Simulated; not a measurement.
All-electron atom: F IV in [He] 2s2 2p2. Calculated with a radial shooting solver on a logarithmic mesh with Libxc functionals: Dirac Kohn-Sham, exchange-only B88, spin-unpolarised, spherical densities, finite nucleus; open shells fill j = l - 1/2 first; Fermi nuclear charge, rms radius 2.8976 fm.

X-ray form factor f0, the Fourier transform of the density (f0(0) = 6):

sin(theta)/lambda (1/angstrom),f0 (electrons)
0.05,5.934
0.1,5.743
0.15,5.448
0.2,5.075
0.25,4.658
0.3,4.225
0.4,3.411
0.5,2.752
0.6,2.274
0.8,1.734
1,1.485
1.25,1.297
1.5,1.133
2,0.824

Cost: the calculation behind this took 0.06 s of wall time on one thread (processor not recorded).
